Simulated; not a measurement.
The gradient vanishes at this geometry of [InI2]+ (point group D∞h).

```xyz
3

In     0.0005    -0.0002    -0.0002
I     -0.1689     1.9988    -1.5616
I      0.1684    -1.9987     1.5619
```
Charge +1, spin multiplicity 1.

Problem. Is this stationary point a minimum or a saddle point for r2SCAN/def2-TZVP with def2 ECPs, unrestricted? Give the evidence from the Hessian.

Solution. Minimum. Harmonic wavenumbers (cm⁻¹): 53, 53, 164, 302. No other multiplicity that converged ends lower. At this point <S²> = 0.00. Spin–orbit coupling is left out, which matters for heavy atoms.
